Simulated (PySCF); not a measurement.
# Ionisation energy of Th⁸²⁺ by level of theory

Th⁸²⁺ [He] 2s2 2p4 (3P) → Th⁸³⁺ [He] 2s2 2p3 (4S), as a difference of total energies. Computed with PySCF 2.14 in an even-tempered Gaussian basis (17 s from 66 bohr⁻², ratio 2.2; 10 p from 86 bohr⁻², ratio 2.2; 5 d from 330 bohr⁻², ratio 2.4; 5 f from 500 bohr⁻², ratio 2.4; 4 g from 750 bohr⁻², ratio 2.4), with the non-relativistic Hamiltonian (point nucleus). Correlated levels: nothing frozen; virtual orbitals above 40 to 60 times the deepest correlated orbital energy dropped. The calculations carry no spin-orbit coupling.

| method | ionisation energy (eV) |
| --- | --- |
| UHF | 24421.6 |
| LDA | 24410.8 |
| PBE | 24424.5 |
| PBE0 | 24424.2 |
| r2SCAN | 24427.4 |
| TPSS | 24427.8 |
| BP86 | 24428.0 |
| MP2 (all electrons) | 24423.2 |
| SCS-MP2 (all electrons) | 24423.3 |

Spin-orbit coupling is strong in these open shells (close to jj coupling). The scalar numbers leave it out and a first-order estimate fails, so it can dominate the gap to the real levels.

The gap to the reference is mostly relativistic.

For comparison: 24940 ± 170 eV (theoretical estimate listed by NIST; NIST Atomic Spectra Database, ionization energies).
